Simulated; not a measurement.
One change: `C#C[O][GeH2][SiH3]` becomes `C#COC=N`.

PBE0-D4/def2-TZVP geometries, multiplicity 1. Each molecule was computed in one conformer, which needn't be the lowest.

Scalar relativity is left out up to krypton.

```json
{"property": "HOMO–LUMO gap (PBE0/def2-TZVPP) / eV", "`C#C[O][GeH2][SiH3]`": "6.02"}
{"property": "LUMO energy (PBE/def2-TZVPP) / eV", "`C#C[O][GeH2][SiH3]`": "-1.72"}
{"property": "size of the dipole moment (PBE/def2-TZVPP) / D", "`C#C[O][GeH2][SiH3]`": "2.54"}
{"property": "HOMO–LUMO gap (ωB97M-V/def2-TZVPP) / eV", "`C#C[O][GeH2][SiH3]`": "10.14"}
{"property": "LUMO energy (PBE0/def2-TZVPP) / eV", "`C#C[O][GeH2][SiH3]`": "-0.85"}
{"property": "LUMO energy (ωB97M-V/def2-TZVPP) / eV", "`C#C[O][GeH2][SiH3]`": "1.03"}
```

(1) Give the same properties after the change, and the shifts. (Best estimate.)

Results:

(1) The calculation gave: 
```
                                      property  `C#COC=N`  shift
          HOMO–LUMO gap (PBE0/def2-TZVPP) / eV       7.40   1.38
             LUMO energy (PBE/def2-TZVPP) / eV      -1.51   0.21
size of the dipole moment (PBE/def2-TZVPP) / D       0.87  -1.67
       HOMO–LUMO gap (ωB97M-V/def2-TZVPP) / eV      11.90   1.76
            LUMO energy (PBE0/def2-TZVPP) / eV      -0.40   0.45
         LUMO energy (ωB97M-V/def2-TZVPP) / eV       1.86   0.83
```

With PBE0 the HOMO falls by 0.95 eV and the LUMO rises by 0.45 eV, so the gap widens by about 1.40 eV. PBE moves the HOMO by -0.96 eV and ωB97M-V by -0.92 eV. Dipoles are sizes alone; their direction can turn.

Positive LUMOs are unbound, so they and the gaps depend on the basis.

Wall-clock times of runs on species here (8 to 11 atoms): PBE0-D4/def2-TZVPP single point (2 runs), 2.9 to 4.6 s each; B97M-V/def2-TZVPP single point (2 runs), 9 to 12 s each; wB97M-V/def2-TZVPP single point (2 runs), 10 to 16 s each; PBE0-D4/def2-TZVP relaxation (2 runs), 26 to 33 s each; PBE0-D4/def2-TZVP vibrational analysis (2 runs), 1.8 to 4 min each. They ran on 2 to 4 threads of Arm Neoverse V1 (where recorded). Some hosts were shared with other jobs. The program was a development build.
